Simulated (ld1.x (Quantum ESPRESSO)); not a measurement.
# Scattering properties, PAW potential for selenium (Se)

```
Element                 : selenium (Se)
Generator               : ld1.x (Quantum ESPRESSO) 7.5
Type                    : PAW
Functional              : PBE
Relativity              : fully relativistic
Frozen core             : [Ar]
Valence charge          : 16
Reference configuration : 3d10 4s2 4p4
Partial waves           : 4s (bound): rcut 1.20, rcutus 1.65 bohr; 4s channel at -0.6 Ry: rcut 1.20, rcutus 1.65 bohr; 4p (bound): rcut 1.75, rcutus 2.05 bohr; 4p channel at 0.05 Ry: rcut 1.75, rcutus 2.05 bohr; 3d (bound): rcut 0.80, rcutus 0.95 bohr; 3d channel at 1.35 Ry: rcut 0.80, rcutus 0.95 bohr; 4f channel at 0.2 Ry: rcut 1.25, rcutus 1.70 bohr; 4f channel at 0.75 Ry: rcut 1.25, rcutus 1.70 bohr
Local potential         : all-electron potential smoothed inside 0.75 bohr (lloc = -1)
Core correction         : Bessel-smoothed model core inside 0.80 bohr
Augmentation charge     : PSQ, inside the norm-conserving radii
```

Open shells are filled in proportion to 2j + 1 (rel_dist='average').

The phase is arctan(r·u′/u) with u = r·R(r), unwrapped; energies in Ry, scanned from -6 to 5 Ry. A pole is an energy at which the radial function vanishes at the test radius. The pseudo phase is shifted by a multiple of π to meet the all-electron one at the reference energy, and phase errors are pseudo minus all-electron; the curves can meet again beyond the range given. Levels narrower than the energy grid can be missing from the lists of poles.

| channel | radius (bohr) | reference energy (Ry) | poles, all-electron | poles, pseudo | unbroken range about the reference energy with phases within 0.05 rad | phase error 1 Ry above the reference energy (rad) |
| --- | --- | --- | --- | --- | --- | --- |
| s | 2.24 | -1.27 | 0.00 | 0.00 | the whole range | -0.000 |
| p1/2 | 2.24 | -0.50 | 1.36 | 1.36 | -1.6 to 4.8 | +0.000 |
| p3/2 | 2.24 | -0.47 | 1.47 | 1.47 | above -2.3 | +0.000 |
| d3/2 | 2.24 | -3.94 | -3.92, 3.88 | -3.92, 3.88 | the whole range | +0.000 |
| d5/2 | 2.24 | -3.88 | -3.86, 3.91 | -3.86, 3.91 | the whole range | -0.000 |
| f5/2 | 2.24 | 0.20 | none | none | the whole range | +0.000 |
| f7/2 | 2.24 | 0.20 | none | none | the whole range | +0.000 |

The ghost test of this file was not conclusive.

Phases in the f7/2 channel:

```
E (Ry)  all-electron  pseudo
 -6.00         1.407   1.407
 -5.74         1.404   1.404
 -5.48         1.401   1.401
 -5.22         1.398   1.398
 -4.96         1.395   1.395
 -4.70         1.391   1.391
 -4.44         1.387   1.387
 -4.18         1.383   1.383
 -3.92         1.379   1.379
 -3.66         1.374   1.375
 -3.40         1.369   1.369
 -3.14         1.364   1.364
 -2.88         1.358   1.359
 -2.62         1.352   1.352
 -2.36         1.345   1.345
 -2.10         1.338   1.338
 -1.84         1.330   1.330
 -1.58         1.321   1.321
 -1.32         1.311   1.311
 -1.06         1.299   1.299
 -0.80         1.286   1.287
 -0.54         1.272   1.272
 -0.28         1.255   1.255
 -0.02         1.235   1.235
  0.24         1.212   1.212
  0.50         1.184   1.184
  0.76         1.149   1.149
  1.02         1.106   1.106
  1.28         1.049   1.049
  1.54         0.973   0.973
  1.80         0.866   0.866
  2.06         0.709   0.709
  2.32         0.471   0.470
  2.58         0.121   0.119
  2.84        -0.302  -0.307
  3.10        -0.679  -0.685
  3.36        -0.944  -0.950
  3.62        -1.119  -1.125
  3.88        -1.238  -1.244
  4.14        -1.322  -1.328
  4.40        -1.385  -1.392
  4.66        -1.435  -1.442
  4.92        -1.475  -1.483
```

Cost: the run behind this took 4.2 s of wall time on one thread (processor not recorded).
